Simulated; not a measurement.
The numbers below are computed, except where a source is named.
Species: a nucleus of charge 89.8 with 88 electrons. Configuration: [Rn] 5f1 6d1.

Code: a radial shooting solver on a logarithmic mesh with Libxc functionals. Model: scalar-relativistic Kohn-Sham, LDA (Slater exchange, Perdew-Wang correlation), spin-polarised, spherical densities, point nucleus; open shells are filled with parallel spins first (spin-orbit coupling, left out, can overturn this in heavy ions).

Energy parts (eV):
| part | energy |
|---|---|
| total | -715219.61 |
| kinetic | 833704.77 |
| electron-nucleus | -1803731.66 |
| Hartree | 266738.50 |
| exchange-correlation | -11931.22 |

Orbitals (lengths in bohr, moments of r in powers of bohr; r(max) is where P^2 peaks):
| orbital | occ. | eigenvalue (eV) | r(max) | <r^2> |
|---|---|---|---|---|
| 1s down | 1 | -109396.4 | 0.008477 | 0.0002800 |
| 1s up | 1 | -109396.4 | 0.008477 | 0.0002800 |
| 2s up | 1 | -20274.56 | 0.05011 | 0.004198 |
| 2s down | 1 | -20274.54 | 0.05011 | 0.004198 |
| 2p up | 3 | -16978.07 | 0.04256 | 0.003711 |
| 2p down | 3 | -16978.05 | 0.04256 | 0.003711 |
| 3s up | 1 | -5080.970 | 0.1417 | 0.02690 |
| 3s down | 1 | -5080.903 | 0.1417 | 0.02690 |
| 3p up | 3 | -4160.617 | 0.1439 | 0.02861 |
| 3p down | 3 | -4160.549 | 0.1439 | 0.02861 |
| 3d up | 5 | -3333.329 | 0.1174 | 0.02378 |
| 3d down | 5 | -3333.271 | 0.1174 | 0.02378 |
| 4s up | 1 | -1278.713 | 0.3160 | 0.1251 |
| 4s down | 1 | -1278.654 | 0.3160 | 0.1251 |
| 4p up | 3 | -977.8781 | 0.3368 | 0.1454 |
| 4p down | 3 | -977.8239 | 0.3368 | 0.1454 |
| 4d up | 5 | -665.5871 | 0.3402 | 0.1595 |
| 4d down | 5 | -665.5276 | 0.3402 | 0.1594 |
| 4f up | 7 | -330.6333 | 0.2970 | 0.1626 |
| 4f down | 7 | -330.5535 | 0.2970 | 0.1626 |
| 5s up | 1 | -286.0920 | 0.6619 | 0.5484 |
| 5s down | 1 | -285.8295 | 0.6618 | 0.5480 |
| 5p up | 3 | -194.4264 | 0.7358 | 0.7000 |
| 5p down | 3 | -194.0890 | 0.7356 | 0.6992 |
| 5d up | 5 | -96.0630 | 0.8403 | 1.003 |
| 5d down | 5 | -95.6253 | 0.8397 | 1.001 |
| 6s up | 1 | -53.7955 | 1.427 | 2.721 |
| 6s down | 1 | -53.1096 | 1.426 | 2.713 |
| 6p up | 3 | -32.1567 | 1.709 | 4.144 |
| 6p down | 3 | -31.3936 | 1.706 | 4.129 |
| 6d up | 1 | -12.5676 | 2.470 | 9.825 |
| 6d down | 0 | -11.7735 | 2.468 | 10.07 |
| 5f up | 1 | -11.7653 | 1.195 | 3.746 |
| 5f down | 0 | -11.0823 | 1.190 | 3.717 |

The highest occupied level is 5f up at -11.765 eV. The configuration is held as typed, so some empty levels lie below it. Summed over all electrons, <r^2> = 64.62 bohr^2, which gives a Langevin (diamagnetic) susceptibility term of -51.2 x 10^-6 cm^3/mol.

The calculation behind this took 0.37 s (wall time) on one thread (processor not recorded).
